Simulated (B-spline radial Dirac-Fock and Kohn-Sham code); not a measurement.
# Subshell cross sections of Ra²⁺, photon energy 8840 eV

System: the Ra²⁺ ion in the configuration [Xe] 4f14 5d10 6s2 6p6.

Input file task.json (cfg lists n, l and occupation; rrms is the nuclear radius in fm):

```json
{"items": [{
  "Z": 88,
  "q": 2,
  "cfg": [[1, 0, 2], [2, 0, 2], [2, 1, 6], [3, 0, 2], [3, 1, 6], [3, 2, 10], [4, 0, 2], [4, 1, 6], [4, 2, 10], [4, 3, 14], [5, 0, 2], [5, 1, 6], [5, 2, 10], [6, 0, 2], [6, 1, 6]],
  "A": 226,
  "rrms": 5.7211,
  "do": ["binding", "quiet", "photo"],
  "hv": [27.7, 48.9, 78.5, 105.0, 112.0, 158.0, 202.0, 211.0, 236.0, 369.0, 775.0, 945.0, 1200.0, 1250.0, 3590.0, 4170.0, 8840.0, 18700.0, 22700.0, 25100.0, 27800.0, 29600.0, 131000.0, 146000.0]
}]}
```

Run with: `python xray_run.py task.json out`

The computed values come from a radial B-spline solver: the independent-particle Dirac-Slater model, thresholds from Dirac-Fock. The asymmetry parameter β is from the dipole term alone. Kinetic energies are from the vacuum level.

```
  subshell  electrons  binding (eV)  kinetic (eV)  σ (kb)     β
   M1 (3s)          2        4850.4        3989.6    6.12  1.86
M2 (3p1/2)          2        4511.0        4329.0    8.84  1.58
M3 (3p3/2)          4        3812.7        5027.3    16.7  1.67
M4 (3d3/2)          4        3271.4        5568.6    12.6  1.31
M5 (3d5/2)          6        3128.7        5711.3    16.3  1.22
   N1 (4s)          2        1236.3        7603.7    1.86  1.87
N2 (4p1/2)          2        1085.2        7754.8    2.33  1.66
N3 (4p3/2)          4         905.9        7934.1    4.14  1.76
N4 (4d3/2)          4         662.4        8177.6    2.63  1.37
N5 (4d5/2)          6         629.1        8210.9    3.39  1.22
N6 (4f5/2)          6         308.0        8532.0   0.451  0.84
N7 (4f7/2)          8         300.0        8540.0   0.545  0.80
   O1 (5s)          2         278.2        8561.8   0.464  1.88
O2 (5p1/2)          2         220.0        8620.0   0.527  1.67
O3 (5p3/2)          4         181.0        8659.0   0.910  1.77
O4 (5d3/2)          4         93.27        8746.7   0.452  1.37
O5 (5d5/2)          6         87.68        8752.3   0.575  1.21
   P1 (6s)          2         54.94        8785.1  0.0893  1.88
P2 (6p1/2)          2         37.39        8802.6  0.0852  1.67
P3 (6p3/2)          4         31.22        8808.8   0.138  1.78
```

Branching ratios of the spin-orbit partners (statistical value in brackets): 3p 1.89 (2.00), 3d 1.29 (1.50), 4p 1.78 (2.00), 4d 1.29 (1.50), 4f 1.21 (1.33), 5p 1.72 (2.00), 5d 1.27 (1.50), 6p 1.62 (2.00).

Run: 9.4 s of CPU time on 1 thread of Intel(R) Xeon(R) Platinum 8259CL CPU @ 2.50GHz (shared host), peak memory 0.48 GiB.
